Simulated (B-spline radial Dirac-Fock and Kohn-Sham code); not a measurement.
Md⁴⁺: non-radiative channels of the N1 vacancy

System: the Md⁴⁺ ion in the configuration 1s2 2s2 2p6 3s2 3p6 3d10 4s2 4p6 4d10 4f14 5s2 5p6 5d10 5f11 6s2 6p6.

Level of theory: independent-particle rates on relativistic LDA orbitals of the hole state (multipoles up to L = 3, Coulomb Auger matrix elements, transition energies from Dirac-Fock); a radial finite-basis atomic code. Kinetic energies are configuration averages from the vacuum level; the two-hole energies are estimated from single-hole states.

```tsv
transition	kinetic energy (eV)	width (meV)	share (%)
N1-N3O1	39.36	767	6.0
N1-N2P1	67.21	217	1.7
N1-N2P2	97.70	184	1.4
N1-N2P3	117.8	237	1.9
N1-N2O6	122.6	951	7.5
N1-N2O7	125.2	1040	8.2
N1-N3O2	125.7	971	7.6
N1-N3O3	231.0	691	5.4
N1-N4O1	357.9	347	2.7
N1-N3O4	359.7	563	4.4
N1-N3O5	375.8	696	5.5
N1-N5O1	428.2	477	3.7
N1-N4O2	445.0	130	1.0
N1-N3P1	464.9	151	1.2
N1-N3P2	495.2	164	1.3
N1-N5O2	514.7	181	1.4
N1-N3O7	522.9	128	1.0
N1-N6N6	–	182	1.4
N1-N6N7	–	334	2.6
N1-N7N7	–	298	2.3
N1-N6O1	–	415	3.3
N1-N7O1	–	535	4.2
N1-N6O3	–	310	2.4
N1-N7O3	–	302	2.4
```

A dash stands for an energy that rests on an unreliable hole state.

Coster-Kronig rates are the weakest part of this model and often come out 1.5 to 2.5 times too large. The listed channels hold 81 % of the non-radiative rate. Summed by principal shells, of 12.8 eV in all: NNO 74.7 %, NNP 11.4 %, NNN 8.9 %, NOO 4.2 %, NOP 0.7 %.

Values without a named source are computed, but for edge energies of neutral atoms, which are taken from tables.
